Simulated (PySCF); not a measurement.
C$_{2}$F$_{5}$, charge +1, singlet, geometry from GFN2-xTB (a state made from the parent by changing its charge); PySCF with MP2/cc-pVDZ.

Input for PySCF:
```python
from pyscf import gto, scf, mp

mol = gto.M(
    atom='''
F     1.33876557   -1.30567847   -0.13426292
C     0.89470768   -0.14295715   -0.05303785
F     1.69231790    0.72838281    0.34732500
C    -0.67709133    0.14362895   -0.10956020
F    -0.94545077   -0.11469569    1.17852704
F    -0.93554188    1.38027540   -0.39666430
F    -1.29516840   -0.68873192   -0.88652611
''',
    basis='cc-pvdz',
    charge=1,
    verbose=4,
)

mf = scf.RHF(mol)
mf.kernel()

pt = mp.MP2(mf)
pt.kernel()
print('E(MP2) = %.10f' % pt.e_tot)
```

Q: Predict the main parts of the log of this PySCF run.

A: 
```
PySCF version 2.14.0

[INPUT] verbose = 4
[INPUT] num. atoms = 7
[INPUT] num. electrons = 56
[INPUT] charge = 1
[INPUT] spin (= nelec alpha-beta = 2S) = 0
[INPUT] symmetry False subgroup None
[INPUT] Mole.unit = angstrom
[INPUT] Symbol           X                Y                Z      unit          X                Y                Z       unit  Magmom
[INPUT]  1 F      1.338765570000  -1.305678470000  -0.134262920000 AA    2.529900272297  -2.467374715041  -0.253720147484 Bohr   0.0
[INPUT]  2 C      0.894707680000  -0.142957150000  -0.053037850000 AA    1.690752476745  -0.270149861048  -0.100227010736 Bohr   0.0
[INPUT]  3 F      1.692317900000   0.728382810000   0.347325000000 AA    3.198017346699   1.376444024741   0.656349126215 Bohr   0.0
[INPUT]  4 C     -0.677091330000   0.143628950000  -0.109560200000 AA   -1.279517175018   0.271419379059  -0.207038772153 Bohr   0.0
[INPUT]  5 F     -0.945450770000  -0.114695690000   1.178527040000 AA   -1.786643019559  -0.216743441768   2.227093335994 Bohr   0.0
[INPUT]  6 F     -0.935541880000   1.380275400000  -0.396664300000 AA   -1.767917931261   2.608342482474  -0.749586890392 Bohr   0.0
[INPUT]  7 F     -1.295168400000  -0.688731920000  -0.886526110000 AA   -2.447513561191  -1.301514702046  -1.675291550176 Bohr   0.0

nuclear repulsion = 346.879406224617
number of shells = 35
number of NR pGTOs = 182
number of NR cGTOs = 98
basis = cc-pvdz
ecp = {}

******** <class 'pyscf.scf.hf.RHF'> ********
method = RHF
initial guess = minao
damping factor = 0
level_shift factor = 0
DIIS = <class 'pyscf.scf.diis.CDIIS'>
diis_start_cycle = 1
diis_space = 8
diis_damp = 0
SCF conv_tol = 1e-09
SCF conv_tol_grad = None
SCF max_cycles = 50
direct_scf = True
direct_scf_tol = 1e-13
Set gradient conv threshold to 3.16228e-05
Initial guess from minao.
init E= -574.434934624572
  HOMO = -0.403109030157107  LUMO = 0.0200230780429775  gap/eV = 11.51401
cycle= 1 E= -572.193192291972  delta_E= 2.24  |g|= 1.34  |ddm|= 2.58
  HOMO = -0.891492737379495  LUMO = -0.433863002058597  gap/eV = 12.45274
cycle= 2 E= -572.439786264127  delta_E= -0.247  |g|= 0.857  |ddm|=  1.4
  HOMO = -0.881750436703338  LUMO = -0.270428626000021  gap/eV = 16.63491
cycle= 3 E= -572.561165495575  delta_E= -0.121  |g|= 0.112  |ddm|= 0.486
  HOMO = -0.863946467124544  LUMO = -0.242150651615729  gap/eV = 16.91993
cycle= 4 E= -572.563827515437  delta_E= -0.00266  |g|= 0.0285  |ddm|= 0.0809
  HOMO = -0.867734772788833  LUMO = -0.241299192063032  gap/eV = 17.04618
cycle= 5 E= -572.564207772265  delta_E= -0.00038  |g|= 0.00838  |ddm|= 0.0428
  HOMO = -0.868387109275365  LUMO = -0.241864304341097  gap/eV = 17.04855
cycle= 6 E= -572.56423180868  delta_E= -2.4e-05  |g|= 0.00306  |ddm|= 0.00861
  HOMO = -0.868132582795177  LUMO = -0.241639250049936  gap/eV = 17.04775
cycle= 7 E= -572.564235789671  delta_E= -3.98e-06  |g|= 0.000588  |ddm|= 0.0038
  HOMO = -0.868123548995963  LUMO = -0.241501587156216  gap/eV = 17.05125
cycle= 8 E= -572.564235964515  delta_E= -1.75e-07  |g|= 0.000136  |ddm|= 0.000835
  HOMO = -0.868103922313973  LUMO = -0.2415137027217  gap/eV = 17.05039
cycle= 9 E= -572.564235974022  delta_E= -9.51e-09  |g|= 4.44e-05  |ddm|= 0.000194
  HOMO = -0.868105778245089  LUMO = -0.241513490180935  gap/eV = 17.05044
cycle= 10 E= -572.564235975108  delta_E= -1.09e-09  |g|= 1.61e-05  |ddm|= 6.25e-05
  HOMO = -0.868106267771827  LUMO = -0.241515235143067  gap/eV = 17.05041
cycle= 11 E= -572.564235975269  delta_E= -1.61e-10  |g|= 6.62e-06  |ddm|= 2.48e-05
  HOMO = -0.86810622910926  LUMO = -0.241515289482035  gap/eV = 17.05041
Extra cycle  E= -572.564235975293  delta_E= -2.32e-11  |g|= 4.1e-06  |ddm|= 8.32e-06
converged SCF energy = -572.564235975293

******** <class 'pyscf.mp.mp2.RMP2'> ********
nocc = 28, nmo = 98
E(RMP2) = -573.753918744159  E_corr = -1.18968276886608
E(SCS-RMP2) = -573.704232532882  E_corr = -1.13999655758983
E_corr(same-spin) = -0.331872421210921
E_corr(oppo-spin) = -0.857810347655156
E(MP2) = -573.7539187442
```
